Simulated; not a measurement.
Values are calculated unless marked as measured or tabulated.
Rn I, 86 electrons, occupied as [Hg] 6p5 7p1 (not the ground configuration).

Code: a radial shooting solver on a logarithmic mesh with Libxc functionals. Model: Dirac Kohn-Sham, PBE, spin-unpolarised, spherical densities, point nucleus; open shells are shared between the two j in proportion to 2j + 1.

Energy parts (hartree):
part                       energy
total                 -23620.9909
kinetic                28041.1670
electron-nucleus      -60215.7936
Hartree                 8977.8114
exchange-correlation    -424.1758

Orbitals (lengths in bohr, moments of r in powers of bohr; <r^-3> diverges for s and p1/2; r(max) is where P^2 peaks):
| orbital | occ. | eigenvalue (hartree) | r(max) | <r^-3> | small-component weight |
|---|---|---|---|---|---|
| 1s1/2 | 2 | -3618.381 | 0.009112 | - | 1.09e-01 |
| 2s1/2 | 2 | -658.3880 | 0.05362 | - | 2.54e-02 |
| 2p1/2 | 2 | -633.2806 | 0.03889 | - | 2.55e-02 |
| 2p3/2 | 4 | -532.1566 | 0.04708 | 27700 | 2.21e-02 |
| 3s1/2 | 2 | -161.5906 | 0.1510 | - | 8.62e-03 |
| 3p1/2 | 2 | -150.2420 | 0.1403 | - | 8.56e-03 |
| 3p3/2 | 4 | -127.3691 | 0.1568 | 6674 | 7.57e-03 |
| 3d3/2 | 4 | -109.0257 | 0.1213 | 1178 | 7.46e-03 |
| 3d5/2 | 6 | -104.2394 | 0.1257 | 940.4 | 7.20e-03 |
| 4s1/2 | 2 | -38.67310 | 0.3379 | - | 3.03e-03 |
| 4p1/2 | 2 | -33.67804 | 0.3347 | - | 2.93e-03 |
| 4p3/2 | 4 | -27.92891 | 0.3674 | 1689 | 2.55e-03 |
| 4d3/2 | 4 | -19.86897 | 0.3569 | 274.6 | 2.34e-03 |
| 4d5/2 | 6 | -18.79843 | 0.3666 | 213.7 | 2.25e-03 |
| 4f5/2 | 6 | -8.27873 | 0.3187 | 49.65 | 1.90e-03 |
| 4f7/2 | 8 | -8.02001 | 0.3230 | 46.83 | 1.86e-03 |
| 5s1/2 | 2 | -7.58562 | 0.7207 | - | 8.83e-04 |
| 5p1/2 | 2 | -5.77843 | 0.7491 | - | 7.93e-04 |
| 5p3/2 | 4 | -4.57710 | 0.8229 | 349.7 | 6.69e-04 |
| 5d3/2 | 4 | -1.99302 | 0.9206 | 42.61 | 4.82e-04 |
| 5d5/2 | 6 | -1.83041 | 0.9474 | 32.54 | 4.55e-04 |
| 6s1/2 | 2 | -0.98834 | 1.642 | - | 1.73e-04 |
| 6p1/2 | 1.66667 | -0.55644 | 1.861 | - | 1.24e-04 |
| 6p3/2 | 3.33333 | -0.41176 | 2.096 | 40.19 | 9.54e-05 |
| 7p1/2 | 0.333333 | -0.05123 | 6.805 | - | 7.85e-06 |
| 7p3/2 | 0.666667 | -0.04379 | 7.535 | 2.159 | 6.45e-06 |

The highest occupied level is 7p3/2 at -1.191 eV. Summed over all electrons, <r^2> = 140.9 bohr^2, which gives a Langevin (diamagnetic) susceptibility term of -112 x 10^-6 cm^3/mol.

The calculation behind this took 0.29 s on one thread (processor not recorded).
